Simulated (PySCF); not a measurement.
**A single-point calculation**

LrO(OH) (singlet). PySCF 2.14.0, RKS PBE0, Lr Stuttgart RSC 1997 with ECP60, O def2-SVP, H def2-SVP; non-relativistic Hamiltonian with scalar-relativistic core potentials where named; density fitting; no spin-orbit coupling. The geometry is an unrelaxed template.

```python
mol = gto.M(atom='''
Lr     0.00000     0.00000     0.00000
O      1.63050     0.00000     0.72970
O     -1.93900     0.00000     0.86780
H     -2.89860     0.09060     0.92680''',
    basis={'Lr': 'Stuttgart RSC 1997', 'O': 'def2-SVP', 'H': 'def2-SVP'},
    ecp={'Lr': 'Stuttgart RSC 1997'},
    charge=0, spin=0)
mf = dft.RKS(mol, xc='PBE0')
mf.grids.atom_grid = (50, 194)  # f atoms: unpruned, at least (60, 302)
mf = mf.density_fit()  # fitting sets: Lr AutoAux, O def2-universal-JKFIT, H def2-universal-JKFIT
mf.conv_tol = 1e-08; mf.max_cycle = 55
mf.kernel(dm0)  # dm0: free metal ions and neutral atoms
```

Run from Python with OMP_NUM_THREADS=2; the lines above give its settings. Where DIIS fails, smearing, a level shift and second-order steps follow.
It took 24 s on 2 threads of Arm Neoverse N1, on a shared host, peak memory 0.49 GiB.

(1) Where do the frontier levels lie, over both spins?

(2) What are the Mulliken charges and spins?

Answers

(1) HOMO -6.19 eV, LUMO -2.94 eV. 

(2) 
```
atom  charge (e)  spin (e)
 Lr1       0.813     0.000
  O2      -0.489     0.000
  O3      -0.508     0.000
  H4       0.184     0.000
```
